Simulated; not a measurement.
A set of 12 reactions (redistribution), with CCSD(T)/CBS values in kJ/mol:

```
                                                                                             reaction      ΔE
                          `[BH2][GeH2][Cl]` + `FC[SiH2][SiH2]F` → `B[SiH2][SiH2]CF` + `[F][GeH2][Cl]`    55.2
                        `[CH3][GeH]([F])[Br]` + `CC[O][GaH2]` → `CC[O][GeH]([CH3])[F]` + `[GaH2][Br]`   -38.2
                                                          `B/C=N\BF` + `B[Se]C` → `C[Se]BF` + `BC=NB`   -10.6
                                              `OBB[SiH3]` + `[OH][SbH2]` → `OB[SiH3]` + `O[BH][SbH2]`  -162.9
                                            `N[SiH](O)C=S` + `O[SiH2]S` → `N[SiH](O)S` + `O[SiH2]C=S`    -2.6
                                          `S[SiH]1CN1` + `C[SiH](S)CS` → `SC[SiH]1CN1` + `C[SiH](S)S`    -3.3
                                      `CC(C)OB(F)S` + `OC[NH][AlH2]` → `CC(C)OB(O)F` + `[AlH2][NH]CS`   -80.5
                                    `[CH3][SbH][CH3]` + `NCN[SiH3]` → `[CH3][SbH][CH2]N` + `CN[SiH3]`    33.2
`[OH][GeH]([OH])[GeH3]` + `[AlH2][CH](S)O[SiH3]` → `[AlH2][CH](S)[GeH3]` + `[OH][GeH]([OH])[O][SiH3]`  -116.2
                                `P[SiH]1CS1` + `N#[C][GeH2][SH]` → `N#C[SiH]1CS1` + `[PH2][GeH2][SH]`   -13.7
                    `O=C=NB(F)Cl` + `[CH3][SnH2][CH2][SiH3]` → `FB(Cl)C[SiH3]` + `[CH3][SnH2][N]=C=O`    10.0
                                                      `S[SiH2]BCl` + `OBCCl` → `S[SiH2]BCCl` + `OBCl`    -5.0
```

Isolated molecules relaxed with PBE0-D4/def2-TZVP; ΔE leaves out vibrations. CCSD(T)/CBS adds triple-zeta CCSD(T) − MP2 to the extrapolated MP2 energy (def2 sets, frozen cores). This one scheme is used for every species. DFT in def2-TZVPP. B3LYP here is the variant with VWN-RPA as its local correlation; programs differ in this. Elements past krypton have def2 core potentials. For Br, Ga, Ge, Sb, Se, Sn outer-core shells are correlated without core-valence functions, which leaves a few kJ/mol of doubt a bond. Scalar relativity is left out up to krypton. One conformer a species, not always the lowest. Close contacts that the SMILES don't draw, and that count in the energies: F···B 1.84 Å in `B[SiH2][SiH2]CF`; N···B 1.97 Å in `B/C=N\BF`; S···Al 2.50 Å in `[AlH2][CH](S)O[SiH3]`; Cl···B 2.14 Å in `S[SiH2]BCCl`.

Task: Give the mean, mean absolute and largest difference (level minus CCSD(T)/CBS, kJ/mol) for: PBE-D4, r2SCAN-D4, PBE0-D4, B2PLYP, r2SCAN, B3LYP, HF/def2-TZVPP, SCS-MP2/def2-TZVPP, CCSD/def2-TZVPP, CCSD(T)/def2-TZVPP, HF/def2-QZVPP, MP2/def2-QZVPP, MP2/CBS(def2), CCSD/CBS(def2). (Best estimate.)

Result: the program gave:
```csv
level,mean,mean absolute,largest
PBE-D4,1.8,9.8,43.2
r2SCAN-D4,0.3,5.9,24.3
PBE0-D4,0.7,5.5,26.2
B2PLYP,0.4,2.2,9.6
r2SCAN,0.4,5.7,24.5
B3LYP,2.2,5.7,24.2
HF/def2-TZVPP,0.7,12.4,36.9
SCS-MP2/def2-TZVPP,-0.9,2.2,-10.8
CCSD/def2-TZVPP,-0.2,2.6,-4.5
CCSD(T)/def2-TZVPP,-0.6,1.9,-6.5
HF/def2-QZVPP,0.9,13.0,37.2
MP2/def2-QZVPP,-1.7,3.5,-11.0
MP2/CBS(def2),-1.5,3.3,-10.5
CCSD/CBS(def2),0.4,2.7,9.3
```

The largest T1 diagnostic in the set is 0.017, for `BC=NB` (customary mark 0.02).

CCSD(T)/CBS is a level of theory with its own doubt, and the functionals carry their triple-zeta basis error, so these figures describe this set and don't rank the functionals.

Wall-clock times of runs on species here (4 to 15 atoms): PBE-D4/def2-TZVPP single point (48 runs), 0.9 to 8.5 s each on 2 to 4 threads, plus one NVIDIA H100 GPU for 4 of the runs; PBE0-D4/def2-TZVPP single point (48 runs), 0.95 to 8 s each on 2 to 4 threads, plus one NVIDIA H100 GPU for 4 of the runs; MP2/def2-QZVPP single point (46 runs), 3.3 to 48 s each on 2 to 4 threads, plus one NVIDIA H100 GPU for 7 of the runs; PBE0-D4/def2-TZVP relaxation (48 runs), 6 s to 1.9 min each on 2 to 4 threads, plus one NVIDIA H100 GPU for 7 of the runs; PBE0-D4/def2-TZVP vibrational analysis (34 runs), 27 s to 4 min each on 2 to 4 threads, plus one NVIDIA H100 GPU for one of the runs; CCSD(T)/def2-QZVPP single point (2 runs), 18 s to 4.8 min each on 2 threads, plus one NVIDIA H100 GPU for one of the runs. They ran on various AMD EPYC, Arm Neoverse and Intel Xeon processors (where recorded). Some hosts and some GPUs were shared, so the times are rough. The program was a development build.
